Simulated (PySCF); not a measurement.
The numbers below are computed, except where a source is named.
# Ge2H3ClF

Ge2H3ClF is a small molecule (built as: Ge site whose three back bonds go to GeH3, F, Cl), neutral, doublet. The structure, one conformer, was relaxed in the gas phase by PBE0-D3(BJ)/def2-SVP. No frequency run checks that it is a minimum.

SMILES: [F][Ge]([Cl])[GeH3]

```csv
atom,x (Å),y (Å),z (Å)
Ge1,0.221,1.462,0.237
Ge2,-0.490,-0.919,0.221
F3,1.904,1.433,0.719
Cl4,0.281,2.098,-1.845
H5,-1.909,-0.969,-0.363
H6,-0.478,-1.440,1.666
H7,0.502,-1.698,-0.657
```

EPR values by unrestricted B3LYP, IGLO-III on Cl F, def2-TZVP-core on Ge, pcH-1 on H (-core: s and p functions uncontracted, three tight s functions added).

Question: Predict g and the largest hyperfine couplings. Where does the spin sit?

Answer: g = 1.9932, 2.0043, 2.0189. The spin sits on Ge1 (60 %, bonded to 1 Cl + 1 F + 1 Ge) by Mulliken populations.
| atom | isotope | isotropic (MHz) | dipolar, principal values (MHz) |
| --- | --- | --- | --- |
| F3 | 19F | 110.8 | -132.4, -120.9, 253.3 |
| Ge1 | 73Ge | -271.0 | -48.4, 23.4, 25.0 |
| Ge2 | 73Ge | -74.5 | -24.1, 11.6, 12.5 |
| H7 | 1H | 65.1 | -3.4, 1.1, 2.3 |
| Cl4 | 35Cl | 13.5 | -23.4, -20.3, 43.7 |
| H5 | 1H | 6.7 | -3.4, 0.0, 3.4 |

Question: How do the isotropic couplings move with BHandHLYP?

Answer: F3 110.8 to 137.7 MHz, Ge1 -271.0 to -287.2 MHz, Ge2 -74.5 to -73.8 MHz, H7 65.1 to 64.8 MHz.

Hyperfine couplings lack scalar relativity, which matters from Cu on.

The 2 runs behind this took 9.3 min in all, one thread each of Arm Neoverse V1 on a shared host, launched as `OMP_NUM_THREADS=1 python cluster_run.py task.json out`.
